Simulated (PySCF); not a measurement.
Cl2, singlet, geometry from GFN2-xTB.

Here is a job for PySCF.
```python
from pyscf import gto, scf

mol = gto.Mole()
mol.atom = '''
    Cl   -0.000000   -0.000000   -1.008426
    Cl    0.000000    0.000000    1.008426
'''
mol.basis = '6-31g*'
mol.charge = 0
mol.spin = 0
mol.verbose = 4
mol.build()

mf = scf.RHF(mol)
mf.kernel()
```

What is the computed HOMO energy (HF/6-31G* run with PySCF)?

-12.28 eV

Give the nuclear repulsion energy at the level HF/6-31G*.

75.8272 Eh
